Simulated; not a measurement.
Problem. Spin polarisation of the 5d5 shell in Re2+. Start: [Xe] 4f14 5d(up 2.5, down 2.5); electrons of 5d are moved from spin down to spin up, other shells keep equal spins. Method: scalar-relativistic Kohn-Sham, BLYP, spin-polarised, spherical densities, finite nucleus; Fermi nuclear charge, rms radius of each element as measured or else 0.836 A^(1/3) + 0.57 fm; computed with a radial shooting solver on a logarithmic mesh with Libxc functionals. Estimate the energy gained and the exchange splitting at a moment of 5 Bohr magnetons.

Solution. At moment 5 the spin-polarisation energy is -3.744 eV and the 5d exchange splitting 2.875 eV, that is 0.575 eV per Bohr magneton; E = -I m^2/4 would give I = 0.599 eV.

Timing: of two timed runs behind this, the shorter took 0.23 s of wall time and the longer 0.24 s, on one thread (processor not recorded).
